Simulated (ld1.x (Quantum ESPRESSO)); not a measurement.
# Building the PAW potential for Lu (LDA (PZ), scalar-relativistic).

The input file (ld1.x (Quantum ESPRESSO) 7.5):

```
&input
   title='Lu', zed=71., rel=1, dft='PZ', iswitch=3,
   config='[Xe] 4f13 5d2 6s2 6p0',
   nld=4, rlderiv=2.75, eminld=-7.0, emaxld=5.0, deld=0.02
 /
 &inputp
   pseudotype=3, lpaw=.true., tm=.true., lloc=-2, rcloc=1.20,
   nlcc=.true., new_core_ps=.true., rcore=0.75,
   which_augfun='BG', rmatch_augfun=0.95,
   file_pseudopw='Lu.UPF', file_wfcaegen='ae.wfc', file_wfcncgen='nc.wfc', file_beta='beta', file_chi='chi', file_wfcusgen='us.wfc'
 /
8
5S  1  0   2.00   0.00  1.50  1.90  0.0
6S  2  0   2.00   0.00  1.50  1.90  0.0
5P  2  1   6.00   0.00  1.80  1.95  0.0
6P  3  1   0.00   0.00  1.80  1.95  0.0
5D  3  2   2.00   0.00  2.20  2.55  0.0
5D  3  2   0.00   0.60  2.20  2.55  0.0
4F  4  3  13.00   0.00  0.85  1.10  0.0
4F  4  3   0.00  -0.40  0.85  1.10  0.0
 &test
   configts(1)='4f13 5s2 5p6 5d2 6s2 6p0'
 /
```

Command:

```bash
ld1.x < Lu.in > Lu.out
```

The program printed (shortened: banner, matrices, multipoles, cross overlaps and the repeated all-electron block are left out):

```
Program LD1 v.7.5
     --------------------------- All-electron run ----------------------------

     Lu
     scalar relativistic calculation

     atomic number is 71.00
     dft =PZ   lsd =0 sic =0 latt =0  beta=0.20 tr2=1.0E-14
     Exchange-correlation= PZ
                           (   1   1   0   0   0   0   0)
     mesh =1271 r(mesh) = 100.71756 a.u. xmin = -7.00 dx = 0.01250
     1 Ry =  13.60569312 eV, c = 137.03599908

     n l     nl                  e(Ry)          e(Ha)          e(eV)
     1 0     1S 1( 2.00)     -4645.0427     -2322.5214    -63199.0262
     2 0     2S 1( 2.00)      -791.2820      -395.6410    -10765.9401
     2 1     2P 1( 6.00)      -696.4414      -348.2207     -9475.5676
     3 0     3S 1( 2.00)      -179.8104       -89.9052     -2446.4446
     3 1     3P 1( 6.00)      -151.3555       -75.6777     -2059.2961
     4 0     4S 1( 2.00)       -36.2455       -18.1228      -493.1453
     4 1     4P 1( 6.00)       -26.8909       -13.4454      -365.8688
     3 2     3D 1(10.00)      -117.1327       -58.5663     -1593.6711
     5 0     5S 1( 2.00)        -4.8014        -2.4007       -65.3263
     5 1     5P 1( 6.00)        -2.5723        -1.2861       -34.9978
     4 2     4D 1(10.00)       -14.6879        -7.3439      -199.8387
     4 3     4F 1(13.00)        -1.2483        -0.6242       -16.9841
     5 2     5D 1( 2.00)        -0.2194        -0.1097        -2.9851
     6 0     6S 1( 2.00)        -0.3800        -0.1900        -5.1699
     6 1     6P 1( 0.00)        -0.1076        -0.0538        -1.4644

     final scf error:  4.1E-15 reached in  28 iterations

     Etot =  -29108.248471 Ry,  -14554.124235 Ha, -396037.896041 eV

     Ekin =   31803.245568 Ry,   15901.622784 Ha,  432705.199514 eV
     Encl =  -71714.824925 Ry,  -35857.412463 Ha, -975729.900301 eV
     Eh   =   11385.071937 Ry,    5692.535968 Ha,  154901.794956 eV
     Exc  =    -581.741050 Ry,    -290.870525 Ha,   -7914.990209 eV

     normalization and overlap integrals

     s(1S/1S) =  1.000000  <r> =   0.0193  <r2> =    0.0005  r(max) =   0.0121
     s(2S/2S) =  1.000000  <r> =   0.0819  <r2> =    0.0079  r(max) =   0.0698
     s(2P/2P) =  1.000000  <r> =   0.0729  <r2> =    0.0065  r(max) =   0.0564
     s(3S/3S) =  1.000000  <r> =   0.2128  <r2> =    0.0518  r(max) =   0.1969
     s(3P/3P) =  1.000000  <r> =   0.2125  <r2> =    0.0523  r(max) =   0.1944
     s(4S/4S) =  1.000000  <r> =   0.4777  <r2> =    0.2577  r(max) =   0.4437
     s(4P/4P) =  1.000000  <r> =   0.5073  <r2> =    0.2929  r(max) =   0.4664
     s(3D/3D) =  1.000000  <r> =   0.1926  <r2> =    0.0435  r(max) =   0.1572
     s(5S/5S) =  1.000000  <r> =   1.1539  <r2> =    1.4989  r(max) =   1.0380
     s(5P/5P) =  1.000000  <r> =   1.3628  <r2> =    2.1142  r(max) =   1.1762
     s(4D/4D) =  1.000000  <r> =   0.5458  <r2> =    0.3457  r(max) =   0.4782
     s(4F/4F) =  1.000000  <r> =   0.6910  <r2> =    0.6185  r(max) =   0.4664
     s(5D/5D) =  1.000000  <r> =   2.4911  <r2> =    7.7409  r(max) =   1.7114
     s(6S/6S) =  1.000000  <r> =   3.4680  <r2> =   13.7183  r(max) =   2.9295
     s(6P/6P) =  1.000000  <r> =   5.0586  <r2> =   29.7268  r(max) =   4.1055

     ------------------------ End of All-electron run ------------------------

     --------------------- Generating PAW atomic setup --------------------

      Generating local potential from pseudized AE potential:
      Matching radius rcloc =   1.2000
      Enforcing V''(0)=0 (lloc=-2)

      Local pseudo, rcloc= 1.206 Estimated cut-off energy=    21.78 Ry

      Computing core charge for nlcc:

       r > 0.75 : true rho core
      Core charge pseudized with two Bessel functions
      Integrated core pseudo-charge :  25.01
      Wfc-us  5S rcutus= 1.891  Estimated cut-off energy=    15.50 Ry
      Wfc-us  6S rcutus= 1.891  Estimated cut-off energy=    31.31 Ry
      Wfc-us  5P rcutus= 1.939  Estimated cut-off energy=    22.26 Ry
      Wfc-us  6P rcutus= 1.939  Estimated cut-off energy=    39.36 Ry
      Wfc-us  5D rcutus= 2.553  Estimated cut-off energy=    17.56 Ry
      Wfc-us  5D rcutus= 2.553  Estimated cut-off energy=    23.66 Ry
      Wfc-us  4F rcutus= 1.091  Estimated cut-off energy=   133.96 Ry
      Wfc-us  4F rcutus= 1.091  Estimated cut-off energy=   146.65 Ry

     Required augmentation: BG   radius:    0.950000
     Message from routine us2paw:
     WARNING: using Bloechl style augmentation functions is not a good idea, as analytical overlap are not implemented in pwscf: use BESSEL or GAUSS instead.
     Message from routine us2paw:
     WARNING: using Bloechl style augmentation functions is not a good idea, as analytical overlap are not implemented in pwscf: use BESSEL or GAUSS instead.
     Message from routine us2paw:
     WARNING: using Bloechl style augmentation functions is not a good idea, as analytical overlap are not implemented in pwscf: use BESSEL or GAUSS instead.
     Message from routine us2paw:
     WARNING: using Bloechl style augmentation functions is not a good idea, as analytical overlap are not implemented in pwscf: use BESSEL or GAUSS instead.
     [... 1 repeated lines left out ...]
     WARNING: using Bloechl style augmentation functions is not a good idea, as analytical overlap are not implemented in pwscf: use BESSEL or GAUSS instead.
     [... 1 repeated lines left out ...]
     WARNING: using Bloechl style augmentation functions is not a good idea, as analytical overlap are not implemented in pwscf: use BESSEL or GAUSS instead.
     [... 1 repeated lines left out ...]
     WARNING: using Bloechl style augmentation functions is not a good idea, as analytical overlap are not implemented in pwscf: use BESSEL or GAUSS instead.
     [... 1 repeated lines left out ...]
     WARNING: using Bloechl style augmentation functions is not a good idea, as analytical overlap are not implemented in pwscf: use BESSEL or GAUSS instead.
     [... 1 repeated lines left out ...]
     WARNING: using Bloechl style augmentation functions is not a good idea, as analytical overlap are not implemented in pwscf: use BESSEL or GAUSS instead.
     [... 1 repeated lines left out ...]
     WARNING: using Bloechl style augmentation functions is not a good idea, as analytical overlap are not implemented in pwscf: use BESSEL or GAUSS instead.
     [... 1 repeated lines left out ...]
     WARNING: using Bloechl style augmentation functions is not a good idea, as analytical overlap are not implemented in pwscf: use BESSEL or GAUSS instead.
     [... 1 repeated lines left out ...]
     WARNING: using Bloechl style augmentation functions is not a good idea, as analytical overlap are not implemented in pwscf: use BESSEL or GAUSS instead.
     [... 1 repeated lines left out ...]
     WARNING: using Bloechl style augmentation functions is not a good idea, as analytical overlap are not implemented in pwscf: use BESSEL or GAUSS instead.
     [... 1 repeated lines left out ...]
     WARNING: using Bloechl style augmentation functions is not a good idea, as analytical overlap are not implemented in pwscf: use BESSEL or GAUSS instead.
     [... 1 repeated lines left out ...]
     WARNING: using Bloechl style augmentation functions is not a good idea, as analytical overlap are not implemented in pwscf: use BESSEL or GAUSS instead.
     [... 1 repeated lines left out ...]
     WARNING: using Bloechl style augmentation functions is not a good idea, as analytical overlap are not implemented in pwscf: use BESSEL or GAUSS instead.
     [... 1 repeated lines left out ...]
     WARNING: using Bloechl style augmentation functions is not a good idea, as analytical overlap are not implemented in pwscf: use BESSEL or GAUSS instead.
     [... 1 repeated lines left out ...]
     WARNING: using Bloechl style augmentation functions is not a good idea, as analytical overlap are not implemented in pwscf: use BESSEL or GAUSS instead.
     [... 1 repeated lines left out ...]
     WARNING: using Bloechl style augmentation functions is not a good idea, as analytical overlap are not implemented in pwscf: use BESSEL or GAUSS instead.
     [... 1 repeated lines left out ...]
     WARNING: using Bloechl style augmentation functions is not a good idea, as analytical overlap are not implemented in pwscf: use BESSEL or GAUSS instead.
     [... 1 repeated lines left out ...]
     WARNING: using Bloechl style augmentation functions is not a good idea, as analytical overlap are not implemented in pwscf: use BESSEL or GAUSS instead.
     [... 1 repeated lines left out ...]
     WARNING: using Bloechl style augmentation functions is not a good idea, as analytical overlap are not implemented in pwscf: use BESSEL or GAUSS instead.
     [... 1 repeated lines left out ...]
     WARNING: using Bloechl style augmentation functions is not a good idea, as analytical overlap are not implemented in pwscf: use BESSEL or GAUSS instead.
     [... 1 repeated lines left out ...]
     WARNING: using Bloechl style augmentation functions is not a good idea, as analytical overlap are not implemented in pwscf: use BESSEL or GAUSS instead.
     [... 1 repeated lines left out ...]
     WARNING: using Bloechl style augmentation functions is not a good idea, as analytical overlap are not implemented in pwscf: use BESSEL or GAUSS instead.
     [... 1 repeated lines left out ...]
     WARNING: using Bloechl style augmentation functions is not a good idea, as analytical overlap are not implemented in pwscf: use BESSEL or GAUSS instead.
     [... 1 repeated lines left out ...]
     WARNING: using Bloechl style augmentation functions is not a good idea, as analytical overlap are not implemented in pwscf: use BESSEL or GAUSS instead.
     [... 1 repeated lines left out ...]
     WARNING: using Bloechl style augmentation functions is not a good idea, as analytical overlap are not implemented in pwscf: use BESSEL or GAUSS instead.
     [... 1 repeated lines left out ...]
     WARNING: using Bloechl style augmentation functions is not a good idea, as analytical overlap are not implemented in pwscf: use BESSEL or GAUSS instead.
     [... 1 repeated lines left out ...]
     WARNING: using Bloechl style augmentation functions is not a good idea, as analytical overlap are not implemented in pwscf: use BESSEL or GAUSS instead.
     Gaussians generated with zeta:    37.435076

     Estimated PAW energy =-1060.944422 Ryd

     ------------------- End of pseudopotential generation -------------------

     Computing logarithmic derivative in   2.73489
     Computing logarithmic derivative in   2.73489
     Computing the partial wave expansion
     R is outside the sphere for l=    0 j= 0.00
     R is outside the sphere for l=    0 j= 0.00
     R is outside the sphere for l=    1 j= 0.00
     R is outside the sphere for l=    1 j= 0.00
     R is outside the sphere for l=    2 j= 0.00
     R is outside the sphere for l=    2 j= 0.00
     R is outside the sphere for l=    3 j= 0.00
     R is outside the sphere for l=    3 j= 0.00

     ---------------------- Testing the pseudopotential ----------------------

     Lu
     scalar relativistic calculation

     atomic number is 71.00   valence charge is 25.00
     dft = SLA  PZ   NOGX NOGC   lsd =0 sic =0 latt =0  beta=0.20 tr2=1.0E-14
     mesh =1271 r(mesh) = 100.71756 xmin = -7.00 dx = 0.01250

     n l     nl             e AE (Ry)        e PS (Ry)    De AE-PS (Ry)
     4 3     4F   1(13.00)       -1.24831       -1.24831        0.00000
     1 0     5S   1( 2.00)       -4.80139       -4.80134       -0.00006
     2 1     5P   1( 6.00)       -2.57229       -2.57226       -0.00003
     3 2     5D   1( 2.00)       -0.21940       -0.21940       -0.00000
     2 0     6S   1( 2.00)       -0.37998       -0.37996       -0.00001
     3 1     6P   1( 0.00)       -0.10763       -0.10763       -0.00000

     eps = 7.5E-15  iter = 14

     Etot =  -29108.248471 Ry,  -14554.124235 Ha, -396037.896041 eV
     Etotps = -1060.944473 Ry,    -530.472236 Ha,  -14434.884915 eV

     Ekin =     978.990340 Ry,     489.495170 Ha,   13319.842134 eV
     Encl =   -1977.475365 Ry,    -988.737682 Ha,  -26904.922973 eV
     Ehrt =     519.281613 Ry,     259.640806 Ha,    7065.186266 eV
     Ecxc =    -581.741060 Ry,    -290.870530 Ha,   -7914.990342 eV
     (Ecc =    -101.440231 Ry,     -50.720116 Ha,   -1380.164660 eV)

     ---------------------- End of pseudopotential test ----------------------
```

Note: ghost state, extra bound levels that the all-electron valence spectrum of the same l lacks: d at -52.4 eV. A true bound ghost makes a file unfit for plane-wave use.

Generation and configuration tests took about 5.5 s on one core of a shared server CPU.
